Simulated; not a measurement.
Results of a calculation; reference values are marked as such.
Neutral seaborgium inside a hard spherical wall (all orbitals vanish at R), configuration held at [Rn] 5f14 6d4 7s2 and not refilled when levels cross. Code: a radial shooting solver on a logarithmic mesh with Libxc functionals. Model: scalar-relativistic Kohn-Sham, PBE, spin-polarised, spherical densities, point nucleus; open shells are filled with parallel spins first (spin-orbit coupling, left out, can overturn this in heavy ions). Eigenvalues in eV for spin up, with the zero of energy where the potential of the charges vanishes at infinity; a dash marks a level that is unbound or too diffuse for the functional's potential to be trusted. A positive occupied level is held by the wall or, in an anion where self-interaction has pushed it up, behind a barrier. The pressure on the wall is -dE/dV.

[
 {"R (bohr)": "free", "E (hartree)": "-40534.3094", "kinetic (hartree)": "51909.368", "e(6p)": "-40.657", "e(5f)": "-29.469", "e(7s)": "-7.519", "e(6d)": "-4.354", "e(7p, empty)": "-1.407", "e(7d, empty)": "-", "pressure (GPa)": "0"},
 {"R (bohr)": "20", "E (hartree)": "-40534.3094", "kinetic (hartree)": "51909.368", "e(6p)": "-40.657", "e(5f)": "-29.469", "e(7s)": "-7.519", "e(6d)": "-4.354", "e(7p, empty)": "-1.407", "e(7d, empty)": "-", "pressure (GPa)": "< 0.0001"},
 {"R (bohr)": "15", "E (hartree)": "-40534.3094", "kinetic (hartree)": "51909.368", "e(6p)": "-40.657", "e(5f)": "-29.469", "e(7s)": "-7.518", "e(6d)": "-4.354", "e(7p, empty)": "-1.402", "e(7d, empty)": "1.248", "pressure (GPa)": "< 0.0001"},
 {"R (bohr)": "10", "E (hartree)": "-40534.3091", "kinetic (hartree)": "51909.372", "e(6p)": "-40.628", "e(5f)": "-29.439", "e(7s)": "-7.497", "e(6d)": "-4.329", "e(7p, empty)": "-1.261", "e(7d, empty)": "2.821", "pressure (GPa)": "0.00954"},
 {"R (bohr)": "8", "E (hartree)": "-40534.3055", "kinetic (hartree)": "51909.406", "e(6p)": "-40.444", "e(5f)": "-29.250", "e(7s)": "-7.358", "e(6d)": "-4.168", "e(7p, empty)": "-0.802", "e(7d, empty)": "4.988", "pressure (GPa)": "0.178"},
 {"R (bohr)": "7", "E (hartree)": "-40534.2958", "kinetic (hartree)": "51909.483", "e(6p)": "-40.107", "e(5f)": "-28.901", "e(7s)": "-7.091", "e(6d)": "-3.874", "e(7p, empty)": "-0.137", "e(7d, empty)": "7.201", "pressure (GPa)": "0.810"},
 {"R (bohr)": "4", "E (hartree)": "-40533.6484", "kinetic (hartree)": "51912.711", "e(6p)": "-33.098", "e(5f)": "-21.219", "e(7s)": "1.413", "e(6d)": "3.191", "e(7p, empty)": "15.303", "e(7d, empty)": "37.319", "pressure (GPa)": "136"},
 {"R (bohr)": "3.5", "E (hartree)": "-40532.9411", "kinetic (hartree)": "51915.812", "e(6p)": "-29.174", "e(5f)": "-16.704", "e(7s)": "8.528", "e(6d)": "8.012", "e(7p, empty)": "26.986", "e(7d, empty)": "55.460", "pressure (GPa)": "396"}
]

Timing: 8 timed runs behind this took 0.65 to 0.83 s of wall time each (median 0.7 s), on one thread (processor not recorded).
